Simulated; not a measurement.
A geometry optimisation was started from the structure below. HfOF2, start shape: trigonal planar.

```xyz
4

Hf     0.0393     0.0000     0.0000
O      2.2953     0.0000     0.0000
F     -1.1673     2.0898     0.0000
F     -1.1673    -2.0898     0.0000
```
Charge 0, spin multiplicity 1.

Level of theory: PBE0-D3(BJ)/def2-TZVP with def2 ECPs, restricted.

After 7 energy evaluations the energy has fallen by 615.3 kJ/mol and the intended bonds are there, in a shape that is trigonal planar. The end point (C2v): first-order saddle, 84i cm⁻¹. The lowest imaginary mode moves mainly O2, F3, F4. The symmetry of the start probably held the run here.
Followed downhill from there, the structure relaxes by a further 6.94 kJ/mol and now the bonds are those of the previous point, in a shape that is pyramidal, angles summing to 338° (now against before: sorted bond angles differing by up to 13°). The end point (Cs): minimum.

Final distances Hf1–O2 1.754 Å, Hf1–F3 1.928 Å, Hf1–F4 1.928 Å; angles at Hf1 111, 111, 117°.

Spin–orbit coupling is left out, which matters for heavy atoms. Bonds are judged by distance (1.2 times the sum of covalent radii, 1.32 for bridging hydrogen, 1.5 where pieces are held stiffly; atoms across a flat four-ring of two O, N, S or halogen bridges, and doubly bridged s-block atoms, are not joined).
